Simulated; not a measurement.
Species: Tl45+. Configuration: [Ar] 3d10 4s2 4p5.5 4d0.5 (fractional occupations, a model configuration).

Calculated with a radial shooting solver on a logarithmic mesh with Libxc functionals: scalar-relativistic Kohn-Sham, r2SCAN, spin-polarised, spherical densities, finite nucleus; open shells are filled with parallel spins first (spin-orbit coupling, left out, can overturn this in heavy ions); meta-GGA in the generalised Kohn-Sham scheme; Fermi nuclear charge, rms radius 5.4759 fm.

Energy parts (eV):
| part | energy |
|---|---|
| total | -513432.53 |
| kinetic | 582613.98 |
| electron-nucleus | -1193267.49 |
| Hartree | 105110.92 |
| exchange-correlation | -7889.94 |

Orbitals (lengths in bohr, moments of r in powers of bohr):
orbital  occ.  eigenvalue (eV)  <1/r>
1s up       1        -87917.12  99.39
1s down     1        -87916.23  99.39
2s up       1        -17510.69  23.37
2s down     1        -17509.47  23.37
2p up       3        -15375.06  20.61
2p down     3        -15373.68  20.61
3s up       1        -5803.578  8.793
3s down     1        -5802.776  8.793
3p up       3        -5182.701  7.992
3p down     3        -5181.662  7.992
3d up       5        -4556.645  7.496
3d down     5        -4555.221  7.496
4s up       1        -2701.162  4.218
4s down     1        -2695.818  4.216
4p up       3        -2469.624  3.908
4p down   2.5        -2464.359  3.907
4d up     0.5        -2220.029  3.667
4d down     0        -2214.884  3.668

The highest occupied level is 4d up at -2220.0 eV. The spin density at the nucleus is -2.98 e/bohr^3 (1s -15.47, 2s -5.09, 3s 10.25, 4s 7.34). Spin moment in Bohr magnetons: 1. The electron density at the nucleus is 2.723e+06 e/bohr^3 (large components only).

Time and hardware: the run behind this took 0.19 s on one thread (processor not recorded).
